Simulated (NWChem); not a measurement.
System: InH₅O₂; SMILES of its parts O.[OH][InH2]

Excerpt of the output:

```
             Northwest Computational Chemistry Package (NWChem) 7.3.0
             --------------------------------------------------------

 C1  symmetry detected

                             Geometry "geometry" -> ""
                             -------------------------

 Output coordinates in angstroms (scale by  1.889725989 to convert to a.u.)

  No.       Tag          Charge          X              Y              Z
 ---- ---------------- ---------- -------------- -------------- --------------
    1 In                  49.0000     0.06514916     0.49667732     0.00026842
    2 H                    1.0000     0.27680717     1.16726495    -1.58278769
    3 H                    1.0000     0.42412639     0.99051299     1.62040320
    4 O                    8.0000    -1.41489294    -1.02399839     0.06882761
    5 H                    1.0000    -1.94834474    -1.06991656    -0.74688999
    6 O                    8.0000     1.00658622    -1.67943447    -0.07671913
    7 H                    1.0000    -0.01841202    -1.82674687    -0.03471500
    8 H                    1.0000     1.33996792    -1.97084030     0.79396911

 Effective nuclear repulsion energy (a.u.)     283.6595465061

 Summary of "ao basis" -> "ao basis" (spherical)
 ------------------------------------------------------------------------------
       Tag                 Description            Shells   Functions and Types
 ---------------- ------------------------------  ------  ---------------------
 In                         def2-svp                10       26   4s4p2d
 H                          def2-svp                 3        5   2s1p
 O                          def2-svp                 6       14   3s2p1d

            General Information
            -------------------
          SCF calculation type: DFT
          Wavefunction type:  closed shell.
          No. of atoms     :     8
          No. of electrons :    42
           Alpha electrons :    21
            Beta electrons :    21
          Charge           :     0
          Spin multiplicity:     1
          Use of symmetry is: off; symmetry adaption is: off
          Maximum number of iterations: 150
          AO basis - number of functions:    79
                     number of shells:    37
          Convergence on energy requested:  1.00D-06
          Convergence on density requested:  1.00D-05
          Convergence on gradient requested:  5.00D-04

              XC Information
              --------------
          PerdewBurkeErnzerhof Exchange Functional  1.000
            Perdew 1991 LDA Correlation Functional  1.000 local
           PerdewBurkeErnz. Correlation Functional  1.000 non-local

             Grid Information
             ----------------
          Grid used for XC integration:  fine
          Radial quadrature: Mura-Knowles
          Angular quadrature: Lebedev.
          Tag              B.-S. Rad. Rad. Pts. Rad. Cut. Ang. Pts.
          ---              ---------- --------- --------- ---------
          In                  1.55      141          10.0       974
          H                   0.35       60          11.0       590
          O                   0.60       70          10.0       590
          Grid pruning is: on
          Number of quadrature shells:   581
          Spatial weights used:  Erf1

      Superposition of Atomic Density Guess
      -------------------------------------

 Sum of atomic energies:        -369.92900467

      Non-variational initial energy
      ------------------------------

 Total energy =    -341.496299
 1-e energy   =    -829.188461
 2-e energy   =     344.017898
 HOMO         =      -0.339412
 LUMO         =       0.013661

     ---------------------------------------------
      Total Density - Mulliken Population Analysis
     ---------------------------------------------

    Atom       Charge   Shell Charges
 -----------   ------   -------------------------------------------------------
    1 In  21    20.08   2.60 -0.60  0.77  0.39  3.23  2.76  0.65  0.23  9.70  0.35
    2 H    1     1.15   0.64  0.50  0.01
    3 H    1     1.16   0.65  0.50  0.01
    4 O    8     8.99   1.99  1.11  0.70  3.10  2.09  0.00
    5 H    1     0.66   0.53  0.08  0.06
    6 O    8     8.64   1.99  1.10  0.62  3.02  1.90  0.00
    7 H    1     0.66   0.49  0.11  0.06
    8 H    1     0.66   0.52  0.08  0.06

   convergence    iter        energy       DeltaE   RMS-Dens  Diis-err
 ---------------- ----- ----------------- --------- --------- ---------
 d= 0,ls=0.0,diis     1   -343.1928260295 -4.87D+02  3.16D-02  8.53D-01
 d= 0,ls=0.0,diis     2   -342.4577107524  7.35D-01  2.42D-02  7.16D+00
 d= 0,ls=0.0,diis     3   -343.2852495565 -8.28D-01  4.98D-03  1.68D-01
 d= 0,ls=0.0,diis     4   -343.2931789016 -7.93D-03  2.17D-03  1.04D-01
 d= 0,ls=0.0,diis     5   -343.3028437086 -9.66D-03  3.58D-04  1.62D-03
  Resetting Diis
 d= 0,ls=0.0,diis     6   -343.3030270264 -1.83D-04  6.77D-05  3.15D-05
 d= 0,ls=0.0,diis     7   -343.3030305857 -3.56D-06  4.59D-05  2.11D-06
 d= 0,ls=0.0,diis     8   -343.3030301725  4.13D-07  2.66D-05  5.74D-06
 d= 0,ls=0.0,diis     9   -343.3030308388 -6.66D-07  7.55D-06  7.45D-07

         Total DFT energy =     -343.303030838804
      One electron energy =     -831.854266136367
           Coulomb energy =      380.419262002189
    Exchange-Corr. energy =      -35.542290969721
 Nuclear repulsion energy =      143.674264265095

 Numeric. integr. density =       41.999992841643

                       DFT Final Molecular Orbital Analysis
                       ------------------------------------

 Vector   19  Occ=2.000000D+00  E=-2.643718D-01
              MO Center=  8.1D-02,  5.7D-01,  4.5D-01, r^2= 3.5D+00
   Bfn.  Coefficient  Atom+Function         Bfn.  Coefficient  Atom+Function
  ----- ------------  ---------------      ----- ------------  ---------------
    32      0.348266  3 H  s                 13      0.308129  1 In pz
    27     -0.226407  2 H  s                 33      0.214171  3 H  s
    40     -0.185559  4 O  px                43     -0.130872  4 O  px
    28     -0.128271  2 H  s                 16      0.114454  1 In pz
    10     -0.106953  1 In pz                 7     -0.099229  1 In pz

 Vector   20  Occ=2.000000D+00  E=-2.470202D-01
              MO Center= -9.6D-01, -6.3D-01, -1.6D-01, r^2= 2.5D+00
   Bfn.  Coefficient  Atom+Function         Bfn.  Coefficient  Atom+Function
  ----- ------------  ---------------      ----- ------------  ---------------
    41      0.523554  4 O  py                44      0.373050  4 O  py
    27     -0.179677  2 H  s                 11     -0.169311  1 In px
    28     -0.167207  2 H  s                 71     -0.140406  7 H  s
    12     -0.135175  1 In py                42     -0.125336  4 O  pz
    59     -0.102535  6 O  px                45     -0.094713  4 O  pz

 Vector   21  Occ=2.000000D+00  E=-2.256364D-01
              MO Center= -1.0D+00, -8.7D-01,  2.5D-02, r^2= 2.2D+00
   Bfn.  Coefficient  Atom+Function         Bfn.  Coefficient  Atom+Function
  ----- ------------  ---------------      ----- ------------  ---------------
    40      0.426907  4 O  px                42     -0.336311  4 O  pz
    43      0.326878  4 O  px                45     -0.258388  4 O  pz
    59      0.187598  6 O  px                28     -0.144835  2 H  s
    33      0.135521  3 H  s                 62      0.135788  6 O  px
    41     -0.134370  4 O  py                27     -0.121343  2 H  s

 Vector   22  Occ=0.000000D+00  E=-4.474732D-02
              MO Center= -7.3D-02,  6.2D-01,  3.2D-02, r^2= 5.1D+00
   Bfn.  Coefficient  Atom+Function         Bfn.  Coefficient  Atom+Function
  ----- ------------  ---------------      ----- ------------  ---------------
    14      0.593580  1 In px                11      0.397473  1 In px
    15     -0.344186  1 In py                12     -0.228552  1 In py
    58     -0.201012  6 O  s                 41      0.164182  4 O  py
    28      0.157845  2 H  s                 44      0.144277  4 O  py
     4     -0.123547  1 In s                 39      0.122371  4 O  s

 Vector   23  Occ=0.000000D+00  E=-2.213360D-02
              MO Center= -2.8D-04, -1.2D-01, -9.5D-03, r^2= 5.5D+00
   Bfn.  Coefficient  Atom+Function         Bfn.  Coefficient  Atom+Function
  ----- ------------  ---------------      ----- ------------  ---------------
     4      0.693218  1 In s                  3      0.541652  1 In s
    28     -0.453551  2 H  s                 39     -0.409755  4 O  s
    33     -0.406186  3 H  s                 15     -0.400820  1 In py
    58     -0.377489  6 O  s                 76      0.317231  8 H  s
     1     -0.292731  1 In s                 27     -0.205853  2 H  s

 Vector   24  Occ=0.000000D+00  E=-1.459984D-03
              MO Center=  4.1D-01,  9.9D-01, -1.9D-03, r^2= 5.3D+00
   Bfn.  Coefficient  Atom+Function         Bfn.  Coefficient  Atom+Function
  ----- ------------  ---------------      ----- ------------  ---------------
    15      0.720919  1 In py                33     -0.708557  3 H  s
    28     -0.626952  2 H  s                  4      0.558044  1 In s
     3      0.466138  1 In s                 14      0.445867  1 In px
    12      0.244047  1 In py                39      0.222993  4 O  s
    32     -0.198440  3 H  s                 27     -0.191822  2 H  s

     ---------------------------------------------
      Total Density - Mulliken Population Analysis
     ---------------------------------------------

    Atom       Charge   Shell Charges
 -----------   ------   -------------------------------------------------------
    1 In  21    20.63   2.60 -0.60  0.95  0.25  3.23  2.78  1.01  0.31  9.61  0.49
    2 H    1     1.09   0.66  0.42  0.01
    3 H    1     1.09   0.67  0.41  0.01
    4 O    8     8.47   1.99  1.08  0.72  2.81  1.87  0.01
    5 H    1     0.82   0.68  0.08  0.07
    6 O    8     8.25   1.99  1.09  0.62  2.86  1.69  0.01
    7 H    1     0.83   0.61  0.14  0.07
    8 H    1     0.82   0.68  0.07  0.07

     -------------------------------------------
      Total Density - Lowdin Population Analysis
     -------------------------------------------

    Atom       Charge   Shell Charges
 -----------   ------   -------------------------------------------------------
    1 In  21    20.71   1.39  0.54  0.68  0.42  3.03  2.85  1.07  0.50  9.34  0.90
    2 H    1     1.09   0.58  0.49  0.02
    3 H    1     1.09   0.58  0.49  0.02
    4 O    8     8.28   1.97  0.91  0.65  2.66  2.07  0.01
    5 H    1     0.93   0.56  0.19  0.18
    6 O    8     8.05   1.97  0.88  0.59  2.66  1.93  0.02
    7 H    1     0.94   0.50  0.22  0.22
    8 H    1     0.90   0.56  0.17  0.17

     Multipole analysis of the density
     ---------------------------------

     L   x y z        total         alpha         beta         nuclear
     -   - - -        -----         -----         ----         -------
     0   0 0 0     -0.000000    -21.000000    -21.000000     42.000000

     1   1 0 0      0.184786      1.815990      1.815990     -3.447194
     1   0 1 0     -0.121469     13.079442     13.079442    -26.280353
     1   0 0 1      0.022940      0.018572      0.018572     -0.014203

     2   2 0 0    -26.910611    -67.125976    -67.125976    107.341340
     2   1 1 0     -1.530703      1.079303      1.079303     -3.689309
     2   1 0 1      3.673386     -0.613705     -0.613705      4.900795
     2   0 2 0    -26.378078    -96.828005    -96.828005    167.277933
     2   0 1 1     -1.035919      0.330240      0.330240     -1.696399
     2   0 0 2    -28.276643    -25.575273    -25.575273     22.873903

            General Information
            -------------------
          SCF calculation type: DFT
          Wavefunction type:  closed shell.
          No. of atoms     :     8
          No. of electrons :    42
           Alpha electrons :    21
            Beta electrons :    21
          Charge           :     0
          Spin multiplicity:     1
          Use of symmetry is: off; symmetry adaption is: off
          Maximum number of iterations: 150
          AO basis - number of functions:    79
                     number of shells:    37
          Convergence on energy requested:  1.00D-06
          Convergence on density requested:  1.00D-05
          Convergence on gradient requested:  5.00D-04

              XC Information
              --------------
          PerdewBurkeErnzerhof Exchange Functional  1.000
            Perdew 1991 LDA Correlation Functional  1.000 local
           PerdewBurkeErnz. Correlation Functional  1.000 non-local

             Grid Information
             ----------------
          Grid used for XC integration:  fine
          Radial quadrature: Mura-Knowles
          Angular quadrature: Lebedev.
          Tag              B.-S. Rad. Rad. Pts. Rad. Cut. Ang. Pts.
          ---              ---------- --------- --------- ---------
          In                  1.55      141          10.0       974
          H                   0.35       60          11.0       590
          O                   0.60       70          10.0       590
          Grid pruning is: on
          Number of quadrature shells:   581
          Spatial weights used:  Erf1

          Convergence Information
          -----------------------
          Convergence aids based upon iterative change in
          total energy or number of iterations.
          Levelshifting, if invoked, occurs when the
          HOMO/LUMO gap drops below (HL_TOL):  1.00D-02
          DIIS, if invoked, will attempt to extrapolate
          using up to (NFOCK): 10 stored Fock matrices.

                    Damping( 0%)  Levelshifting(0.5)       DIIS
                  --------------- ------------------- ---------------
          dE  on:    start            ASAP                start
          dE off:    2 iters        150 iters           150 iters

                            NWChem DFT Gradient Module
                            --------------------------

  charge          =   0.00
  wavefunction    = closed shell

                         DFT ENERGY GRADIENTS

    atom               coordinates                        gradient
                 x          y          z           x          y          z
   1 In      0.123114   0.938584   0.000507   -0.000063  -0.000256  -0.000019
   2 H       0.523090   2.205811  -2.991035   -0.000004  -0.000014  -0.000145
   3 H       0.801483   1.871798   3.062118    0.000029  -0.000020   0.000167
   4 O      -2.673760  -1.935076   0.130065    0.000124   0.000035   0.000002
   5 H      -3.681838  -2.021849  -1.411417    0.000104   0.000017   0.000028
   6 O       1.902172  -3.173671  -0.144978   -0.000103   0.000121   0.000008
   7 H      -0.034794  -3.452051  -0.065602   -0.000024   0.000051  -0.000015
   8 H       2.532172  -3.724348   1.500384   -0.000064   0.000065  -0.000026
```

Level: PBE/def2-SVP with def2 effective core potentials on In. Coordinates come from a PBE-D3(BJ)/def2-SVP optimisation. def2 effective core potentials on In; no spin-orbit coupling.

Write an input that gives this output.

Several could match; the one computed here: the input that was run:
```
start job
memory heap 200 mb stack 900 mb global 1100 mb
geometry units angstroms noautoz
  In     0.334807     0.482496     0.044326
  H      0.627770     1.082696    -1.553950
  H      1.013620     0.741260     1.615895
  O     -1.598186    -0.365238     0.273596
  H     -2.186985    -0.174409    -0.480708
  O      0.363745    -1.883427    -0.126742
  H     -0.630461    -1.632773     0.024300
  H      0.645591    -2.312423     0.704332
end
basis spherical
  * library def2-svp
end
ecp
  In library def2-ecp
end
dft
  xc xpbe96 cpbe96
  grid fine
  iterations 150
  mulliken
end
task dft gradient
```
